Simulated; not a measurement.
`CB[CH2][SbH2]` and `CBC[SeH]` differ in one atom or group.

PBE0-D4/def2-TZVP geometries, multiplicity 1. Each molecule was computed in one conformer, which needn't be the lowest.

Elements past krypton have def2 core potentials. Scalar relativity is left out up to krypton.

```json
{"property": "LUMO energy (PBE0/def2-TZVPP) / eV", "`CB[CH2][SbH2]`": "-0.72"}
{"property": "HOMO–LUMO gap (PBE0/def2-TZVPP) / eV", "`CB[CH2][SbH2]`": "6.55"}
{"property": "HOMO–LUMO gap (B3LYP/def2-TZVPP) / eV", "`CB[CH2][SbH2]`": "6.17"}
{"property": "LUMO energy (B3LYP/def2-TZVPP) / eV", "`CB[CH2][SbH2]`": "-0.93"}
{"property": "LUMO energy (ωB97M-V/def2-TZVPP) / eV", "`CB[CH2][SbH2]`": "0.95"}
{"property": "HOMO energy (ωB97M-V/def2-TZVPP) / eV", "`CB[CH2][SbH2]`": "-9.31"}
```

(1) Give the same properties after the change, and the shifts. (Best estimate.)

Answers

(1) Computed: 
| property | `CBC[SeH]` | shift |
| --- | --- | --- |
| LUMO energy (PBE0/def2-TZVPP) / eV | -0.39 | 0.33 |
| HOMO–LUMO gap (PBE0/def2-TZVPP) / eV | 6.82 | 0.27 |
| HOMO–LUMO gap (B3LYP/def2-TZVPP) / eV | 6.34 | 0.17 |
| LUMO energy (B3LYP/def2-TZVPP) / eV | -0.64 | 0.29 |
| LUMO energy (ωB97M-V/def2-TZVPP) / eV | 1.41 | 0.46 |
| HOMO energy (ωB97M-V/def2-TZVPP) / eV | -9.34 | -0.03 |

With PBE0 the HOMO rises by 0.06 eV and the LUMO rises by 0.33 eV, so the gap widens by about 0.27 eV. PBE moves the HOMO by 0.19 eV and ωB97M-V by -0.03 eV.

B3LYP here is the variant with VWN-RPA as its local correlation; programs differ in this.

Spin–orbit coupling is left out; it splits and shifts lone-pair levels of the heavy atoms by tenths of an eV.

Positive LUMOs are unbound, so they and the gaps depend on the basis.

Wall-clock times of runs on species here (11 to 12 atoms): PBE0-D4/def2-TZVPP single point (2 runs), 2.3 to 2.6 s each; B97M-V/def2-TZVPP single point, 8.5 s; wB97M-V/def2-TZVPP single point (2 runs), 7.5 to 11 s each; PBE0-D4/def2-TZVP relaxation (2 runs), 21 to 46 s each; PBE0-D4/def2-TZVP vibrational analysis, 2 min. They ran on 4 threads of Arm Neoverse V2 or Intel Xeon Platinum 8488C. The hosts were shared, so the times are rough. The program was a development build.
